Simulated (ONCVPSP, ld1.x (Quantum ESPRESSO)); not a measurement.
# Pseudopotentials across the periodic table

Generated with ld1.x 7.5 (TM, RRKJ, ultrasoft, PAW), atompaw 4.2 or ONCVPSP 4.0.1. The cutoff is in Ry: for ld1.x and atompaw files where the sum of valence levels is converged to 10 mRy in a Bessel basis, for ONCV files where the hardest occupied wave has 1 mHa per electron of residual kinetic energy. The error is the largest all-electron minus pseudo excitation energy over each file’s own four to seven test configurations (ionisations up to +4, promotions, holes and added fractions of an electron), all of which were solved. The labels leave out finer settings (local radius, basis sizes, second energies), which also bear on the numbers. Spin-polarised tests are not counted. The rows are a selection from randomly drawn settings: files with unsolved tests, undetermined cutoffs or missed reference levels are left out.

A true bound ghost makes a file unfit for plane-wave use even where its test errors are small: the radial tests pick states by their node count and pass the ghost by.

```csv
element,potential,cutoff (Ry),largest error (meV),bound ghosts
Rb,"ONCV, LDA (Perdew-Wang 92), scalar-relativistic, rc 2.65/2.75/3.00 (spd), local smoothed, core correction no, reference 4s2 4p6 5s1, qcut 4.4/6.1/2.7, projectors 2/2/2",15,-189,none
Zr,"ONCV, PBE, scalar-relativistic, rc 1.90/2.25/1.85 (spd), local smoothed, core correction yes, reference 4s2 4p6 4d2, qcut 8.3/6.8/4.7, projectors 1/1/3",53,+650,none
Mo,"ONCV, PBE, scalar-relativistic, rc 1.45/1.60/1.90 (spd), local smoothed, core correction yes, reference 4s2 4p6 4d4.5, qcut 7.2/9.7/7.7, projectors 2/2/3",55,-29,none
Ru,"ONCV, PBE, scalar-relativistic, rc 1.60/1.85/1.85 (spd), local smoothed, core correction no, reference 4s2 4p6 4d7 5s1, qcut 8.2/7.7/8.9, projectors 4/3/2",48,-2.1,none
Rh,"TM semilocal, PBE, scalar-relativistic, rc 1.95/2.90/2.00 (spd), local p, core correction yes, reference 4d8 5s1 5p0",50,-1061,none
Tb,"ONCV, BLYP, fully relativistic, rc 2.25/2.60/3.50 (spd), local smoothed, core correction no, reference 5s2 5p6 5d1 6s1.5 6p0.5, qcut 4.3/6.2/4.1, projectors 2/2/1",18,+5.1,none
Os,"ONCV, PBE, scalar-relativistic, rc 1.85/1.75/1.45 (spd), local smoothed, core correction yes, reference 5s2 5p6 5d6 6s0.5, qcut 6/7.4/7.4, projectors 2/1/3",33,-17,d
Hg,"ONCV, PBE, scalar-relativistic, rc 1.15/1.62/1.60 (spd), local smoothed, core correction no, reference 5s2 5p6 5d10 6s2, qcut 8.2/9.7/10.4, projectors 2/2/2",62,-18,none
Ra,"ONCV, PBE, scalar-relativistic, rc 2.45/2.30/2.70 (spd), local smoothed, core correction yes, reference 6s2 6p6 7s2, qcut 4/2.8/4.1, projectors 2/2/2",21,-39,none
```

Fill in the row for Mo: ONCV, revPBE, scalar-relativistic, rc 1.65/2.30/2.45 (spd), local smoothed, core correction yes, reference 4s2 4p6 4d5 5p1, qcut 7.6/6/6, projectors 2/3/1.

cutoff 41 Ry, largest error -1.4 meV, bound ghosts: none.

Run times: 10 timed runs behind this took 2.3 to 11 s of wall time each (median 5.5 s), on one thread (processor not recorded).
